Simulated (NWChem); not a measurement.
```csv
,SMILES,formula,geometry optimised at
A,[CH3][Zn][I],CH3IZn,PBE0/def2-SVP
B,C[Se]I,CH3ISe,PBE0/def2-SVP
C,C[Te]I,CH3ITe,PBE0/def2-SVP
D,[CH3][Cd][I],CH3CdI,PBE0/def2-SVP
```

### Question
Rank by vertical ionisation energy (ΔSCF), lowest first, as NWChem gives it at CAM-B3LYP/def2-SVP; def2 core potentials past Kr.

### Answer
C (8.17 eV), B (8.57 eV), D (9.50 eV), A (10.24 eV)
